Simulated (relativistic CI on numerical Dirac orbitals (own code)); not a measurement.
What each ingredient does to the levels of Th⁴⁺

Base calculation: Dirac-Coulomb-Breit CI, separate exchange-only KLI orbitals for each configuration, model QED (radiative potential, 1s self-energy scaled to tabulated hydrogen-like ionisation energies), valence Slater integrals scaled by 0.85, P86 correlation energy added to each configuration.

Configurations in the expansion (outside the closed core [Xe] 4f14 5d10): 6s2 6p6, 6s2 6p5 6d, 6s2 6p5 5f, 6s2 6p5 6f, 6s2 6p5 7s, 6s 6p6 6d, 6s2 6p5 7p, 6s2 6p5 7d, 6s2 6p5 8s, 6s 6p6 6f, 6s2 6p5 8p, 6p6 5f2, 6p5 5f2 6d, 6p5 5f3, 6p5 5f2 6f, 6p5 5f2 7s, 6p5 5f2 7p. Double excitations out of closed p, d and f shells are left out; levels of such configurations are missing from the list, as are those of other unlisted configurations, and high levels can miss mixing partners.

Variants: (1) valence Slater integrals scaled by 0.75; (2) Slater integrals left unscaled; (3) Breit term removed; (4) QED terms removed. Shifts of the energy above 6s2 6p6 1S_0, in cm⁻¹, for the lowest level and the first level of each name with at least 55 % of one term (blank where a level changes its place among those of its configuration and J or its character, or is not in the variant):

| Level | Base | Δ(1) | Δ(2) | Δ(3) | Δ(4) |
| --- | --- | --- | --- | --- | --- |
| 6s2 6p6 1S_0 | 0.0 | 0.0 | 0.0 | 0.0 | 0.0 |
| 6s2 6p5 5f 3D_1 | 137889.8 | +1349.6 | -2060.2 | +923.0 | +221.5 |
| 6s2 6p5 5f 3D_2 | 142818.5 | +948.9 | -1496.0 | +1002.3 | +215.0 |
| 6s2 6p5 5f 3G_4 | 146172.4 | +322.7 | -494.8 | +938.9 | +219.2 |
| 6s2 6p5 5f 3G_5 | 146984.3 | +594.9 | -891.1 | +1150.7 | +200.2 |
| 6s2 6p5 5f 3F_4 | 157352.0 | -606.2 | +903.1 | +1147.3 | +200.2 |
| 6s2 6p5 6d 3P°_0 | 162200.6 | +1427.5 | -2150.1 | +210.2 | +84.8 |
| 6s2 6p5 6d 3P°_1 | 166047.1 | +1145.0 | -1761.8 | +245.1 | +80.3 |
| 6s2 6p5 6d 3F°_3 | 172612.7 | +234.4 | -373.7 | +236.7 | +85.3 |
| 6s2 6p5 6d 3F°_4 | 173805.1 | +758.8 | -1143.7 | +362.9 | +69.0 |
| 6s2 6p5 6d 1D°_2 | 177724.7 | +97.9 | -63.0 | +314.7 | +73.9 |
| 6s2 6p5 6d 3D°_3 | 183743.6 | -427.6 | +641.1 | +370.9 | +69.6 |
| 6s2 6p5 7s 3P°_2 | 201935.5 | +58.0 | -67.1 | +149.4 | -196.4 |
| 6s2 6p5 5f 3G_3 | 212209.3 | +204.8 | -275.3 | +1755.3 | +205.6 |

At this charge configurations can still be misplaced by up to about 7 % of their energy. Levels and lines within the n = 5 or 6 shells can be off by up to 10 % or somewhat more, and those that change n by about 2 %, since core polarisation is missing. Levels that differ in their count of f electrons can be misplaced by several ten thousand cm⁻¹, since the correlation energy of f electrons is missing or only estimated; rates across such gaps can be off by orders of magnitude.

Ionisation energy from the two ground configurations alone: base 59 eV; Breit term removed 59.02 eV. The NIST ASD value (theoretical) is 58 eV.

LS names give the leading component of a level, which can be under half, so a name can repeat, a term be missing and a line seem to break the LS rules.

Cost: 5 timed runs behind this needed 4.2 to 4.9 s of wall time each (median 4.8 s), on one thread of Arm Neoverse N1. The hosts were shared with other jobs, which can slow a run.
